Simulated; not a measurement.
The same path of Cl2H2OSn (6 atoms, charge 0, multiplicity 1) was run 3 times with different band settings. Lost on the way: Sn1–H2. Made: H2–O4.

Computed with RKS CAM-B3LYP-D4/def2-SVP.

Relaxed end points:

```xyz
6
Properties=species:S:1:pos:R:3
Sn 0.071 -0.059 0.398
H 0.039 -0.088 2.088
Cl 2.234 0.175 -0.446
O -1.008 1.451 -0.219
H -1.060 1.538 -1.180
Cl -0.784 -2.015 -0.544
```

```xyz
6
Properties=species:S:1:pos:R:3
Sn 0.118 -1.044 0.982
H 0.099 1.518 0.134
Cl 2.125 0.070 0.158
O -0.739 1.102 0.414
H -1.193 0.864 -0.417
Cl -0.918 -1.509 -1.175
```

Common settings: optimiser quadratic models (default); start path through a guess of the saddle point; force threshold 0.05 eV/Å; iteration limit 60; end points relaxed.

| run | movable images | climbing image | spring |
| --- | --- | --- | --- |
| 1 | 7 | yes | 5.0 eV/Å² |
| 2 | 7 | yes | 0.1 eV/Å² |
| 3 | 2 | no | 5.0 eV/Å² |

**Question.** What does each run give, and how far can it be trusted?

**Answer.** Run 1: converged after 25 iterations, highest image 1.935 eV above the first end. Neighbouring images differ by up to 1.6 eV, so the band resolves the path poorly. A vibrational analysis at the climbing image gives one clearly imaginary mode, 1151i cm⁻¹: a first-order saddle point.
Run 2: converged after 18 iterations, highest image 1.950 eV above the first end. Neighbouring images differ by up to 3.0 eV, so the band resolves the path poorly. The order of the stationary point at the top wasn't checked.
Run 3: converged after 28 iterations, highest image 0.571 eV above the first end. Neighbouring images differ by up to 1.3 eV, so the band resolves the path poorly. No image climbed, so the highest image needn't sit at the top of the path. A band with more images between the same ends climbed to 1.93 eV, so this one has probably stepped over the top. So few images can step over the top or miss a turn of the path.
The orbitals stay closed-shell, which can raise the energy where a bond breaks towards radicals; this wasn't checked here.

Wall-clock times: CAM-B3LYP-D4/def2-SVP vibrational analysis, 85 s; CAM-B3LYP-D4/def2-SVP relaxation (2 runs, 6 atoms), 54 s to 4 min each; CAM-B3LYP-D4/def2-SVP path search (3 runs, 6 atoms), 1.8 to 9.2 min each. They ran on 2 threads of Intel Xeon Platinum 8259CL (Skylake/Cascade Lake). Launch command: `dft run input.yaml --threads 2 --pin off --max-ram 3072MiB --backend cpu --events-out ev --progress --plain --runs-dir out`. This isn't a like-for-like benchmark. The hosts were shared, and the program was a development build.
